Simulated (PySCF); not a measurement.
**Two-component Hartree-Fock for Cf⁵⁵⁺ (californium, charge +55)**

Start: [Kr] 4d7; 4d3/2 filled at m_j = -3/2, -1/2, +1/2, +3/2; 4d5/2 filled at m_j = +1/2, +3/2, +5/2. Calculated with PySCF 2.14 in an uncontracted even-tempered set (16 s from 8.9 bohr⁻², ratio 2.8; 14 p from 12 bohr⁻², ratio 2.8; 9 d from 12 bohr⁻², ratio 2.8; 3 f from 47 bohr⁻², ratio 3): generalised Hartree-Fock with the X2C-1e Hamiltonian and a Gaussian nucleus; one run each with spin-orbit coupling (SO) switched off, then screened by Boettger's factors.

| spinor shell | electrons | ε, spin-free (eV) | ε, screened SO (eV) | weight of nominal j (screened SO) | rms radius, screened SO (bohr) |
| --- | --- | --- | --- | --- | --- |
| 1s1/2 | 2 | -138787.6 | -138664.5 | 1.000 | 0.0138 |
| 2s1/2 | 2 | -29154.1 | -29112.6 | 1.000 | 0.0561 |
| 2p1/2 | 2 | -24282.7 | -28217.0 | 1.000 | 0.0467 |
| 3s1/2 | 2 | -9706.4 | -9691.2 | 1.000 | 0.142 |
| 3p1/2 | 2 | -8344.3 | -9288.3 | 1.000 | 0.135 |
| 3p3/2 | 4 | -8344.3 | -8009.8 | 1.000 | 0.154 |
| 3d3/2 | 4 | -7262.0 | -7408.7 | 1.000 | 0.133 |
| 3d5/2 | 6 | -7262.0 | -7152.7 | 1.000 | 0.138 |
| 4s1/2 | 2 | -4372.6 | -4366.9 | 1.000 | 0.296 |
| 4p1/2 | 2 | -3877.7 | -4192.5 | 1.000 | 0.292 |
| 4p3/2 | 4 | -3877.7 | -3763.8 | 1.000 | 0.326 |
| 4d3/2 | 4 | -3462.3 | -3506.7 | 0.998 | 0.308 |
| 4d5/2 | 3 | -3462.3 | -3426.3 | 0.999 | 0.317 |

**Question.** Where does 2p3/2 lie, and what is the 2p spin-orbit splitting (screened SO)?

**Answer.** At -22950.3 eV, 5266.6 eV above 2p1/2.

```tsv
quantity	spin-free	screened SO
E (hartree)	-30637.68672	-30774.21982
M_J	9/2	9/2
⟨J²⟩	24.750	24.751
⟨L²⟩	12.000	16.758
⟨S²⟩	3.750	2.653
```

Each row is a mean over spinors that exchange with the open shell spreads, by up to 30.431 eV (4p3/2).

Breit and QED terms are absent; they matter most for the inner s and p1/2 levels.

Densities and radii are taken from the X2C orbitals without a picture-change correction, which distorts them close to the nucleus.

Without spin-orbit coupling the j labels of p, d and f shells carry no meaning; the spin-free column gives the mean over the occupied spinors of each nl shell.

Timing: of two timed runs behind this, the shorter took 5.8 s of wall time and the longer 13 s, on one thread of Intel Xeon 6975P-C. The hosts were shared, so the times are rough. Work shared with other runs, such as the integrals, isn't counted.
